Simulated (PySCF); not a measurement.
C2H4BrClSi, singlet, at a GFN2-xTB geometry.

Input for PySCF:
```python
from pyscf import gto, scf, solvent

mol = gto.M(
    atom='''
Si   -0.086813   -0.195291   -0.839112
Cl    0.836801    1.438751   -1.586108
Br    0.651312   -0.599365    1.210802
C    -1.938550    0.097185   -0.723170
C    -2.674519   -0.030263    0.371028
H     0.282942   -1.377594   -1.598921
H    -2.424804    0.396533   -1.644025
H    -2.248947   -0.323449    1.318122
H    -3.736919    0.156085    0.371020
''',
    basis='6-31g',
    charge=0,
    spin=0,
    verbose=4,
)

mf = scf.RHF(mol)
mf.kernel()
```

Task: Predict the HOMO energy from HF/6-31G run with PySCF.

Result: -11.16 eV

Task: Predict the number of basis functions from HF/6-31G.

Result: 79

Task: Estimate the HOMO-LUMO gap that HF/6-31G returns for this input.

Result: 13.71 eV

Task: Predict the total energy from HF/6-31G.

Result: -3398.4692 Eh

Task: Predict the Mulliken (on the basis functions themselves) charges in atom order from HF/6-31G.

Result: Si1 0.96, Cl2 -0.34, Br3 -0.26, C4 -0.56, C5 -0.27, H6 -0.13, H7 0.21, H8 0.20, H9 0.19

Task: What dipole moment does HF/6-31G give?

Result: 3.50 D
